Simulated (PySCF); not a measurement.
Z-matrix (Å, degrees):
```
B
H 1 1.2026
H 1 1.2026 2 119.43
H 1 1.3674 2 106.03 3 -119.47
Ge 4 1.7803 1 75.22 2 -116.04
```
Charge 0, multiplicity 1.

Estimate the total energy, LUMO and HOMO–LUMO gap that PBE0-D3(BJ)/def2-TZVP run with PySCF 2.14.0 returns for this input.


| Item | Result |
|---|---|
| total energy | -2103.2941 Ha |
| LUMO | -3.02 eV |
| HOMO–LUMO gap | 3.39 eV |
